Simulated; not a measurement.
All-electron atom: the plutonium ion Pu0.5+ in [Rn] 5f3.5 6d2 7s2 (fractional occupations, a model configuration).

Calculated with a radial shooting solver on a logarithmic mesh with Libxc functionals: scalar-relativistic Kohn-Sham, LDA (Slater exchange, Perdew-Wang correlation), spin-unpolarised, spherical densities, finite nucleus; Fermi nuclear charge, rms radius 5.8948 fm.

Energy parts (hartree):
| part | energy |
|---|---|
| total | -29534.2118 |
| kinetic | 34989.0754 |
| electron-nucleus | -74968.6209 |
| Hartree | 10920.7626 |
| exchange-correlation | -475.4289 |

Orbitals (lengths in bohr, moments of r in powers of bohr; r(max) is where P^2 peaks; r(90%) holds 90 % of the orbital's charge):
orbital  occ.  eigenvalue (hartree)  r(90%)    r(max)
1s          2             -4487.097  0.0246  0.007824
2s          2             -846.5011  0.0868   0.04676
2p          6             -698.8539  0.0851   0.04017
3s          2             -215.6331   0.211    0.1325
3p          6             -174.8421   0.221    0.1358
3d         10             -140.4256   0.208    0.1110
4s          2             -55.99745   0.443    0.2946
4p          6             -42.67244   0.482    0.3159
4d         10             -29.61633   0.512    0.3187
4f         14             -15.91898   0.526    0.2752
5s          2             -12.96381   0.900    0.6080
5p          6              -8.77143    1.02    0.6763
5d         10              -4.45046    1.22    0.7609
5f        3.5              -0.52715    1.96    0.9642
6s          2              -2.22305    1.95     1.274
6p          6              -1.17467    2.43     1.514
6d          2              -0.25570    4.11     2.135
7s          2              -0.29689    5.11     3.106

The highest occupied level is 6d at -6.958 eV. Summed over all electrons, <r^2> = 91.98 bohr^2, which gives a Langevin (diamagnetic) susceptibility term of -72.9 x 10^-6 cm^3/mol.

The calculation behind this took 0.17 s (wall time) on one thread of Arm Neoverse V2. The host was shared with other jobs.
